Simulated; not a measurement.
Results of a calculation; reference values are marked as such.
Rg I, configuration [Rn] 5f14 6d10 7s1 (a chosen configuration; the ground configuration is not known).

Code: a radial shooting solver on a logarithmic mesh with Libxc functionals. Model: non-relativistic Kohn-Sham, r2SCAN, spin-polarised, spherical densities, point nucleus; open shells are filled with parallel spins first (spin-orbit coupling, left out, can overturn this in heavy ions); meta-GGA in the generalised Kohn-Sham scheme; relativity is left out, which matters for an element this heavy.

Energy parts (eV):
part                       energy
total                 -1090690.03
kinetic                1090510.12
electron-nucleus      -2585987.11
Hartree                 420917.68
exchange-correlation    -16130.71

Orbitals (lengths in bohr, moments of r in powers of bohr):
orbital  occ.  eigenvalue (eV)       <r^4>      <r>
1s up       1        -148469.7   1.538e-07  0.01361
1s down     1        -148469.7   1.538e-07  0.01361
2s down     1        -26792.13  0.00002336  0.05656
2s up       1        -26792.12  0.00002336  0.05656
2p down     3        -26073.15  0.00001433  0.04760
2p up       3        -26073.15  0.00001433  0.04760
3s up       1        -7205.046   0.0007087   0.1388
3s down     1        -7205.045   0.0007087   0.1388
3p up       3        -6839.449   0.0006037   0.1311
3p down     3        -6839.448   0.0006037   0.1311
3d down     5        -6156.580   0.0003711   0.1128
3d up       5        -6156.579   0.0003711   0.1128
4s up       1        -2023.175     0.01192   0.2864
4s down     1        -2023.172     0.01192   0.2864
4p up       3        -1842.815     0.01181   0.2834
4p down     3        -1842.812     0.01181   0.2834
4d up       5        -1504.225     0.01120   0.2747
4d down     5        -1504.224     0.01120   0.2747
4f up       7        -1028.635    0.009064   0.2534
4f down     7        -1028.635    0.009064   0.2534
5s up       1        -489.1223      0.1711   0.5620
5s down     1        -489.1141      0.1710   0.5620
5p up       3        -410.0486      0.1926   0.5756
5p down     3        -410.0397      0.1926   0.5756
5d up       5        -266.5802      0.2548   0.6084
5d down     5        -266.5694      0.2548   0.6084
5f up       7         -84.1128      0.5298   0.6985
5f down     7         -84.0996      0.5298   0.6985
6s down     1         -73.3337       3.620    1.197
6s up       1         -73.3200       3.630    1.197
6p down     3         -47.8011       5.349    1.304
6p up       3         -47.7920       5.404    1.306
6d up       5          -8.9582       26.31    1.783
6d down     5          -8.7765       23.27    1.754
7s up       1          -4.1783       380.0    3.652
7s down     0          -2.8926       435.7    3.693

The highest occupied level is 7s up at -4.178 eV. The spin density at the nucleus is 16.10 e/bohr^3 (1s 0.05, 2s 0.03, 3s 0.03, 4s 0.00, 5s -0.02, 6s 0.16, 7s 15.85). Virial ratio -V/T = 2.00016.

Cost: the calculation behind this took 0.41 s of wall time on one thread (processor not recorded).
